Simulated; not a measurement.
Question: Charge is removed step by step from the 2p down level of K, starting from [He] 2s2 2p(up 3, down 3) 3s2 3p6 4s1. Calculated with a radial shooting solver on a logarithmic mesh with Libxc functionals: scalar-relativistic Kohn-Sham, PBEsol, spin-polarised, spherical densities, finite nucleus; open shells are filled with parallel spins first; Fermi nuclear charge, rms radius 3.4349 fm. At the starting occupation the eigenvalue is -279.79 eV. Estimate the energy to remove one whole electron from this level, the eigenvalue at the end, and how far E(n) bends from a straight line.

Answer: Delta-SCF 300.14 eV; final eigenvalue -321.25 eV; the deviation from the straight line is -5.185 eV at 0.5 electron removed, the largest on the grid computed. Slater's transition state (half an electron removed) gives 300.06 eV. Integrating minus the eigenvalue over the occupation (Janak's theorem) gives 300.21 eV. In this scalar-relativistic scheme the density is built from large components alone, so the theorem holds only approximately. The mean slope of the eigenvalue, de/dn, is 41.5 eV per electron.

Time and hardware: 5 timed runs behind this took 0.09 to 0.1 s of wall time each (median 0.09 s), on one thread (processor not recorded).
